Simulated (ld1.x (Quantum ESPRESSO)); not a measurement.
## neptunium (Np), ultrasoft: configuration errors across variants

```
Element                 : neptunium
Generator               : ld1.x (Quantum ESPRESSO) 7.5
Type                    : ultrasoft
Functional              : Wu–Cohen
Relativity              : scalar-relativistic
Frozen core             : [Xe] 4f14 5d10
Valence charge          : 15
Reference configuration : 5f4 6s2 6p6 6d1 7s1.75 7p0.25
Partial waves           : 6s (bound): rcut 1.80, rcutus 2.00 bohr; 7s (bound): rcut 1.80, rcutus 2.00 bohr; 6p (bound): rcut 2.50, rcutus 3.05 bohr; 7p (bound): rcut 2.50, rcutus 3.05 bohr; 6d (bound): rcut 2.25, rcutus 2.65 bohr; 6d channel at 2 Ry: rcut 2.25, rcutus 2.65 bohr; 5f (bound): rcut 1.00, rcutus 1.10 bohr; 5f channel at 1.6 Ry: rcut 1.00, rcutus 1.10 bohr
Local potential         : all-electron potential smoothed inside 1.35 bohr (lloc = -1)
Core correction         : Bessel-smoothed model core, default radius (core density twice the valence density)
Augmentation charge     : built from norm-conserving waves at rcut, not smoothed further
```

All-electron excitation energies from the reference (eV): (1) 5f4 6s2 6p6 6d1 7s2 7p0 -0.819; (2) 5f4 6s2 6p6 6d1 7s1 7p0 6.033; (3) 5f4 6s2 6p6 6d1 7s0 7p0 18.222; (4) 5f4 6s2 6p6 6d1 7s0 7p1 10.222; (5) 5f5 6s2 6p6 6d1 7s0 7p0 6.478; (6) 5f3 6s2 6p6 6d2 7s1 7p0 9.721.

The default core radius of the base comes out at 1.08 bohr.

The overlap operator is not positive definite (basis up to 400 Ry) in “base”, “core correction Bessel-smoothed model core inside 0.56 bohr”, “waves 6d (bound): rcut 2.25, rcutus 3.28 bohr; 6d channel at 2 Ry: rcut 2.25, rcutus 3.28 bohr”. Such files are unfit for use, however small their errors in these radial tests.

Tests that are not counted but printed errors over 1 eV. “core correction Bessel-smoothed model core inside 0.56 bohr”: 5f4 6s2 6p6 6d1 7s2 7p0 (solver errors, printed error -1432 eV).

3 further variants failed, have other tests or too few solved ones, and are left out.

A true bound ghost makes a file unfit for plane-wave use even where its test errors are small: the radial tests pick states by their node count and pass the ghost by.

The file “base” misses its own reference levels by 1.4 eV. The file “core correction Bessel-smoothed model core inside 0.56 bohr” misses its own reference levels by 0.9 eV. The file “waves 6d (bound): rcut 2.25, rcutus 3.28 bohr; 6d channel at 2 Ry: rcut 2.25, rcutus 3.28 bohr” misses its own reference levels by 0.8 eV.

Errors AE − PS in meV (a dash: test not solved or not reliable):

| change | (1) | (2) | (3) | (4) | (5) | (6) | bound ghosts |
| --- | --- | --- | --- | --- | --- | --- | --- |
| base | +607 | +742 | +1637 | +816 | +1504 | -120 | not determined (overlap not positive) |
| core correction Bessel-smoothed model core inside 0.56 bohr | – | +271 | +1008 | +187 | +909 | -555 | not determined (overlap not positive) |
| waves 6d (bound): rcut 2.25, rcutus 3.28 bohr; 6d channel at 2 Ry: rcut 2.25, rcutus 3.28 bohr | -45 | +474 | +1365 | +545 | +1159 | -388 | not determined (overlap not positive) |

**Question.** Give the same row for: augmentation PSQ, inside the norm-conserving radii.

**Answer.** -1.0, -5.2, -13, -76, -304, -228; bound ghosts: s (p, d not tested, overlap not positive). Its overlap operator is not positive definite in a basis up to 400 Ry (lowest eigenvalue p -0.51, d -0.33), so the file is unfit for use: the generalised eigenproblem breaks down once the basis is large enough, and its test numbers describe a broken file.

Cost: 4 timed runs behind this took 2.5 to 4.3 s of wall time each, on one thread (processor not recorded).
